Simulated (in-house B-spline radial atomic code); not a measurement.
Ionisation energies along the 73-electron series, configuration [Xe] 4f14 5d5, as differences of self-consistent energies. Dirac energy differences include first-order Breit, QED and recoil terms. NIST's values go from ground level to ground level; the uncertainty of those that are theory runs from under 0.1 % in few-electron ions to several per cent in heavy many-electron ones. Computed with an all-electron radial atomic-structure program (B-spline basis): Dirac-Hartree-Fock, average of the configuration, finite nuclei.

| ion | configuration after | ionisation energy (eV) | IE/(q+1)² (eV) | Breit and QED recoil part (eV) | tabulated value (eV) | tabulated kind | computed minus tabulated (eV) |
| --- | --- | --- | --- | --- | --- | --- | --- |
| Re2+ | [Xe] 4f14 5d4 | 25.59 | 2.8428 | 0.011617 | 27 | tabulated theory | -1.41 |
| Os3+ | [Xe] 4f14 5d4 | 40.04 | 2.5022 | 0.011195 | 41 | tabulated theory | -0.96 |
| Ir4+ | [Xe] 4f14 5d4 | 56.24 | 2.2495 | 0.0090081 | 57 | tabulated theory | -0.76 |
| Pt5+ | [Xe] 4f14 5d4 | 74.03 | 2.0564 | 0.0053317 | 75 | tabulated theory | -0.97 |
| Au6+ | [Xe] 4f14 5d4 | ? | ? | ? | ? | tabulated theory | ? |
| Hg7+ | [Xe] 4f14 5d4 | 114.01 | 1.7815 | -0.0059795 | 113.9 | tabulated theory | 0.11 |
| Tl8+ | [Xe] 4f14 5d4 | ? | ? | ? | ? | tabulated theory | ? |
| Pb9+ | [Xe] 4f14 5d4 | 159.49 | 1.5949 | -0.02224 | 158 | tabulated theory | 1.49 |
| Bi10+ | [Xe] 4f14 5d4 | 184.19 | 1.5223 | -0.032206 | 183 | tabulated theory | 1.19 |
| Po11+ | [Xe] 4f14 5d4 | ? | ? | ? | ? | tabulated theory | ? |
| At12+ | [Xe] 4f14 5d4 | 237.42 | 1.4049 | -0.05586 | 236 | tabulated theory | 1.42 |
| Rn13+ | [Xe] 4f14 5d4 | 265.91 | 1.3567 | -0.069589 | 264 | tabulated theory | 1.91 |
| Fr14+ | [Xe] 4f14 5d4 | 295.64 | 1.3139 | -0.084616 | 293 | tabulated theory | 2.64 |

Task: Fill in the row of Au6+.

Result: ionisation energy (eV): 93.31; IE/(q+1)² (eV): 1.9043; Breit and QED recoil part (eV): 0.00031018; tabulated value (eV): 94; computed minus tabulated (eV): -0.69.

Task: Fill in the row of Tl8+.

Result: ionisation energy (eV): 136.08; IE/(q+1)² (eV): 1.6801; Breit and QED recoil part (eV): -0.013503; tabulated value (eV): 135; computed minus tabulated (eV): 1.08.

Task: Fill in the row of Po11+.

Result: ionisation energy (eV): 210.18; IE/(q+1)² (eV): 1.4596; Breit and QED recoil part (eV): -0.043407; tabulated value (eV): 209; computed minus tabulated (eV): 1.18.

Where a p, d or f electron is removed, the computed value is a mean over both j, so part of the spin-orbit splitting enters the gap to the tabulated one, beside averaging over terms, missing correlation and the tabulated value's own uncertainty.

Cost: 26 timed runs behind this took 1 to 2.2 s of wall time each (median 1.6 s), on one thread (processor not recorded).
